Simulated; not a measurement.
The hassium ion Hs+, 107 electrons, occupied as [Rn] 5f14 6d5 7s2.

Calculated with a radial shooting solver on a logarithmic mesh with Libxc functionals: scalar-relativistic Kohn-Sham, r2SCAN, spin-polarised, spherical densities, finite nucleus; open shells are filled with parallel spins first (spin-orbit coupling, left out, can overturn this in heavy ions); meta-GGA in the generalised Kohn-Sham scheme; Fermi nuclear charge, rms radius 5.97 fm (estimated from 0.836 A^(1/3) + 0.57 fm).

Energy parts (eV):
total: -1157309.60
kinetic: 1486515.13
electron-nucleus: -3042850.85
Hartree: 416330.63
exchange-correlation: -17304.51

Orbitals (lengths in bohr, moments of r in powers of bohr; r(max) is where P^2 peaks):
| orbital | occ. | eigenvalue (eV) | <1/r> | <r> | <r^4> | r(max) |
|---|---|---|---|---|---|---|
| 1s down | 1 | -174310.9 | 170.6 | 0.01051 | 7.846e-08 | 0.005801 |
| 1s up | 1 | -174310.9 | 170.6 | 0.01051 | 7.846e-08 | 0.005801 |
| 2s up | 1 | -34905.62 | 40.33 | 0.04407 | 9.792e-06 | 0.03681 |
| 2s down | 1 | -34905.41 | 40.33 | 0.04407 | 9.792e-06 | 0.03681 |
| 2p up | 3 | -26893.05 | 29.85 | 0.04358 | 0.00001108 | 0.03346 |
| 2p down | 3 | -26892.86 | 29.85 | 0.04358 | 0.00001108 | 0.03346 |
| 3s up | 1 | -9279.558 | 14.51 | 0.1146 | 0.0003462 | 0.1059 |
| 3s down | 1 | -9279.536 | 14.51 | 0.1146 | 0.0003462 | 0.1059 |
| 3p up | 3 | -7124.313 | 11.66 | 0.1231 | 0.0004874 | 0.1132 |
| 3p down | 3 | -7124.285 | 11.66 | 0.1231 | 0.0004874 | 0.1132 |
| 3d up | 5 | -5707.777 | 10.55 | 0.1133 | 0.0003899 | 0.09364 |
| 3d down | 5 | -5707.662 | 10.55 | 0.1133 | 0.0003900 | 0.09364 |
| 4s up | 1 | -2606.226 | 6.351 | 0.2448 | 0.006515 | 0.2348 |
| 4s down | 1 | -2606.098 | 6.350 | 0.2448 | 0.006515 | 0.2348 |
| 4p up | 3 | -1906.238 | 5.277 | 0.2716 | 0.01015 | 0.2595 |
| 4p down | 3 | -1906.153 | 5.277 | 0.2716 | 0.01014 | 0.2595 |
| 4d up | 5 | -1364.168 | 4.731 | 0.2806 | 0.01239 | 0.2621 |
| 4d down | 5 | -1364.044 | 4.731 | 0.2806 | 0.01239 | 0.2621 |
| 4f up | 7 | -846.2198 | 4.375 | 0.2680 | 0.01166 | 0.2222 |
| 4f down | 7 | -846.0873 | 4.375 | 0.2679 | 0.01165 | 0.2223 |
| 5s up | 1 | -654.3981 | 2.971 | 0.4891 | 0.09916 | 0.4718 |
| 5s down | 1 | -653.9789 | 2.971 | 0.4892 | 0.09927 | 0.4718 |
| 5p up | 3 | -425.9906 | 2.469 | 0.5609 | 0.1755 | 0.5351 |
| 5p down | 3 | -425.6598 | 2.468 | 0.5611 | 0.1757 | 0.5352 |
| 5d up | 5 | -232.1304 | 2.101 | 0.6372 | 0.3131 | 0.5902 |
| 5d down | 5 | -231.8666 | 2.101 | 0.6371 | 0.3120 | 0.5904 |
| 6s up | 1 | -116.7257 | 1.310 | 1.033 | 2.019 | 0.9572 |
| 6s down | 1 | -115.3945 | 1.326 | 1.022 | 1.918 | 0.9535 |
| 6p up | 3 | -59.3582 | 1.002 | 1.301 | 5.335 | 1.165 |
| 6p down | 3 | -56.2719 | 1.023 | 1.279 | 5.002 | 1.153 |
| 5f up | 7 | -53.7798 | 1.625 | 0.8036 | 1.037 | 0.6686 |
| 5f down | 7 | -53.1521 | 1.635 | 0.7964 | 0.9731 | 0.6683 |
| 7s up | 1 | -17.0413 | 0.5029 | 2.534 | 76.23 | 2.253 |
| 6d up | 5 | -15.7768 | 0.6646 | 1.922 | 30.62 | 1.571 |
| 7s down | 1 | -14.1998 | 0.4596 | 2.729 | 105.6 | 2.365 |
| 6d down | 0 | -11.7529 | 0.6489 | 2.004 | 40.94 | 1.556 |

The highest occupied level is 7s down at -14.200 eV. The electron density at the nucleus is 2.82e+07 e/bohr^3 (large components only). Summed over all electrons, <r^2> = 71.23 bohr^2, which gives a Langevin (diamagnetic) susceptibility term of -56.4 x 10^-6 cm^3/mol. For comparison, the ionisation energy in NIST's Atomic Spectra Database is 18.2 eV (semi-empirical). In exact Kohn-Sham theory the highest level is minus the ionisation energy, but local and semilocal functionals leave it too shallow, through self-interaction and a potential that decays too fast; potentials with the right tail come closer.

The calculation behind this needed 0.34 s of wall time on one thread (processor not recorded).
